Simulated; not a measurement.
# Redistribution: C3H7Cl + CHCl2I → C2H4ClI + C2H4Cl2

Species: C3H7Cl (2-chloropropane) `CC(C)Cl`, singlet; CHCl2I `ClC(Cl)I`, singlet; C2H4ClI `CC(Cl)I`, singlet; C2H4Cl2 `CC(Cl)Cl`, singlet. The partners trade CH3 for I; both sit on C, so the bond types are kept.

Shapes, held fixed at every level: PBE0-D4/def2-TZVP. Programs: an electronic-structure code. The zero-point and thermal change to 298 K, harmonic and unscaled (PBE0-D4/def2-TZVP), is +0.6 kJ/mol.

| level | kind | ΔH(298 K) (kJ/mol) | less CCSD(T)/def2-TZVPP | core time (sum over the molecules) |
| --- | --- | --- | --- | --- |
| HF/def2-TZVPP | Hartree–Fock | -25.3 | -2.7 | – |
| SPW92/def2-TZVPP | LDA | -19.8 | +2.8 | 13 s |
| PBE-D4/def2-TZVPP | GGA | -18.9 | +3.7 | 26 s |
| r2SCAN0-D4/def2-TZVPP | global hybrid | -22.6 | 0.0 | 52 s |
| wB97M-V/def2-TZVPP | range-separated hybrid | -21.0 | +1.6 | 1.9 min |
| wB97X-V/def2-TZVPP | range-separated hybrid | -21.3 | +1.3 | 78 s |
| CCSD(T)/def2-TZVPP | coupled cluster or CI | -22.6 | 0.0 | 24 min |

The highest level, CCSD(T)/def2-TZVPP, gives ΔH(298 K) = -22.6 kJ/mol; the levels span -25.3 to -18.9. The column of differences is taken from that level and isn't an error. No measured value is set beside it here. For atoms past krypton def2 sets carry core potentials with scalar relativity. Correlated rows may include outer-core shells of I, which these sets cover unevenly. Core time is wall time times threads, on shared x86 and Arm servers, and rough.

Run times: 28 timed runs behind this (inputs of 5 to 11 atoms) needed 1.1 s to 6.8 min of wall time each (median 8 s), on 2 to 4 threads of Arm Neoverse V1 or Arm Neoverse V2 (where recorded). Among them: PBE-D4/def2-TZVPP single point (4 runs), 2.2 to 3.8 s each; PBE0-D4/def2-TZVP vibrational analysis (4 runs), 50 s to 3.4 min each. Each time covers all that its run computed. Some hosts were shared, so the times are rough. The program was a development build.
